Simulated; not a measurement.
Values are calculated unless marked as measured or tabulated.
Ni I, 28 electrons, occupied as [Ar] 3d8 4s2. Code: a radial shooting solver on a logarithmic mesh with Libxc functionals. Model: scalar-relativistic Kohn-Sham, PBEsol, spin-polarised, spherical densities, finite nucleus; open shells are filled with parallel spins first; Fermi nuclear charge, rms radius 3.7757 fm.

X-ray form factor f0, the Fourier transform of the density (f0(0) = 28):

sin(theta)/lambda (1/angstrom)  f0 (electrons)
0.05                                    27.380
0.1                                     25.843
0.15                                    23.959
0.2                                     22.070
0.25                                    20.276
0.3                                     18.584
0.4                                     15.522
0.5                                     12.957
0.6                                     10.937
0.8                                      8.330
1                                        6.953
1.25                                     5.936
1.5                                      5.120
2                                        3.638

Run time: the run behind this took 0.18 s on one thread (processor not recorded).
